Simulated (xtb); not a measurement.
The xtb input:
```
$ xtb coord --gfn 2 --uhf 2 --json

# file coord
$coord
     -5.2569630224       0.4475750375      -0.2653098189  c
     -3.2118146530      -0.8885596551      -1.2868507108  o
     -0.8207696421      -0.3846098732      -0.4712798754  c
      1.1629800326      -1.8073181352      -1.6187088037  c
      3.6017763440      -1.4517019520      -0.9656649407  c
      4.2384621518       0.4505782091       0.9866328694  c
      2.2753301639       1.8616233649       2.1292052394  c
     -0.1775163557       1.5313751675       1.4984706704  c
     -6.9354603229      -0.2779159740      -1.2119459924  h
     -5.4341268308       0.1308094691       1.7725800935  h
     -5.0970277337       2.4797890441      -0.6241623282  h
      0.6167033713      -3.1737381456      -3.0319292421  h
      5.1146324789      -2.5108470898      -1.8177542611  h
      6.1790290334       0.7300358406       1.5190135997  h
      2.7765510678       3.2403571709       3.5523530138  h
     -1.6655819673       2.6048565048       2.3765788172  h
$end
```

Q: What does this run, on anisole in its excited triplet state (the ground state is a singlet), give for the dipole moment, partial charges in atom order?

A: 
The dipole moment is 2.18 D and the partial charges in atom order comes out as C1 0.04, O2 -0.23, C3 0.10, C4 -0.04, C5 -0.06, C6 -0.05, C7 -0.02, C8 -0.06, H9 0.06, H10 0.05, H11 0.05, H12 0.04, H13 0.03, H14 0.03, H15 0.03, H16 0.03.
